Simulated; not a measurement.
The same group exchange along the group O, S, Se.

Calculated with an electronic-structure code (gas phase, PBE0-D4/def2-TZVP geometries, no zero-point term in ΔE). CBS: MP2 limit from def2 TZ/QZ plus the TZ coupled-cluster correction, frozen cores. This one scheme is used for every species. For Se outer-core shells are correlated without core-valence functions, which leaves a few kJ/mol of doubt a bond. Scalar relativity is left out up to krypton. One conformer a species, not always the lowest.

Problem. Order these by ΔE at CCSD(T)/CBS, lowest first. (Estimate.)
A. `[F][Zn][CH2][SeH]` + BH₃ → `B[SeH]` + `[CH3][Zn][F]`
B. `[F][Zn][CH2]S` + BH₃ → `BS` + `[CH3][Zn][F]`
C. `O[CH2][Zn][F]` + BH₃ → `BO` + `[CH3][Zn][F]`

Solution. C (-2.88 eV), B (-1.78 eV), A (-1.60 eV).

Largest T1 diagnostic: 0.016, for `O[CH2][Zn][F]`.

Wall-clock times of runs on species here: PBE0-D4/def2-TZVP vibrational analysis (8 runs), 3.5 s to 2.5 min each. They ran on 2 to 4 threads of various AMD EPYC, Arm Neoverse and Intel Xeon processors (where recorded). Some shared hosts; development build.
